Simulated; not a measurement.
Results of a calculation; reference values are marked as such.
Valence configurations of Hs (all share [Rn]). Code: a radial shooting solver on a logarithmic mesh with Libxc functionals. Model: scalar-relativistic Kohn-Sham, PBE, spin-unpolarised, spherical densities, point nucleus. Order these by energy: 5f14 6d6.5 7s1.5; 5f14 6d6 7s1 7p1; 5f13 6d7.5 7s1.5; 5f13.5 6d6 7s2 7p0.5; 5f12.5 6d7 7s2 7p0.5; 5f13 6d6 7s2 7p1; 5f13.5 6d6.5 7s2; 5f14 6d5 7s2 7p1; 5f14 6d6 7s2; 5f13 6d7 7s2.

Answer. From the lowest, in eV above it: 5f14 6d6 7s2 0.000; 5f14 6d6.5 7s1.5 1.364; 5f14 6d5 7s2 7p1 4.888; 5f14 6d6 7s1 7p1 6.996; 5f13.5 6d6.5 7s2 19.532; 5f13.5 6d6 7s2 7p0.5 21.990; 5f13 6d7 7s2 40.289; 5f13 6d7.5 7s1.5 41.338; 5f13 6d6 7s2 7p1 46.139; 5f12.5 6d7 7s2 7p0.5 65.195. NIST lists [Rn] 5f14 6d6 7s2 as the ground configuration; this level of theory agrees among the configurations tried. The energies are those of spherical spin-averaged densities, not of single terms.

Run times: 10 timed runs behind this took 0.21 to 0.26 s of wall time each (median 0.21 s), on one thread (processor not recorded).
